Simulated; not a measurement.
Reaction (formal exchange of groups at the Si–Sn bond): `[CH3][SnH2][SiH3]` + `[CH3][SbH][CH3]` → `[CH3][Sb]([CH3])[SiH3]` + `[CH3][SnH3]`

Calculated with an electronic-structure code (gas phase, PBE0-D4/def2-TZVP geometries, no zero-point term in ΔE). CBS: MP2 limit from def2 TZ/QZ plus the TZ coupled-cluster correction, frozen cores. DFT in def2-TZVPP. HSE06 is defined as in plane-wave codes. def2 core potentials past Kr. For Sb, Sn outer-core shells are correlated without core-valence functions, which leaves a few kJ/mol of doubt a bond.

| level | ΔE (kJ/mol) | difference from CCSD(T)/CBS |
| --- | --- | --- |
| LDA (SPW92) | -4.2 | 0.1 |
| BLYP-D4 | -5.5 | -1.2 |
| B97M-V | -4.8 | -0.5 |
| BHLYP-D4 | -5.3 | -1.0 |
| ωB97X-V | -4.0 | 0.3 |
| PBE | -1.9 | 2.4 |
| HSE06 | -2.4 | 1.9 |
| BHLYP | -1.0 | 3.3 |
| RPA@PBE/def2-TZVPP | -3.2 | 1.1 |
| CCSD(T)/def2-SVP | -3.7 | 0.6 |
| HF/def2-TZVPP | -0.9 | 3.4 |
| MP2/def2-TZVPP | -7.7 | -3.4 |
| SCS-MP2/def2-TZVPP | -5.7 | -1.4 |
| CCSD(T)/def2-TZVPP | -4.1 | 0.2 |
| MP2/def2-QZVPP | -7.7 | -3.4 |
| SCS-MP2/def2-QZVPP | -5.7 | -1.4 |
| CCSD(T)/CBS | -4.3 | 0 |

Largest T1 diagnostic among the species: 0.012.

The D4 term adds −5.0 kJ/mol with B3LYP and −2.7 kJ/mol with PBE0; it sums over pairs of atoms, weighted by their polarisabilities, and B3LYP, whose exchange is more repulsive, gets the larger term. Leaving LDA and LC-ωPBE aside and taking each functional with its dispersion term where it has one, the values, not all of them listed here, spread over 3.9 kJ/mol, from revPBE-D4 to B2PLYP.

B3LYP here is the variant with VWN-RPA as its local correlation; programs differ in this.

CCSD(T)/CBS has its own doubt, a few kJ/mol and more with outer-core shells, so smaller differences from it don't rank the levels.

Wall times of runs on species here (8 to 13 atoms): revPBE-D4/def2-TZVPP single point (4 runs), 0.7 to 4.1 s each; PBE-D4/def2-TZVPP single point (4 runs), 0.9 to 5.5 s each; BHLYP-D4/def2-TZVPP single point (4 runs), 0.9 to 7 s each; wB97X-V/def2-TZVPP single point (4 runs), 2.4 to 18 s each; PBE0-D4/def2-TZVP relaxation (4 runs), 4.8 to 39 s each; PBE0-D4/def2-TZVP vibrational analysis (4 runs), 30 s to 6.4 min each. They ran on 2 to 4 threads (processor not recorded). The program was a development build.
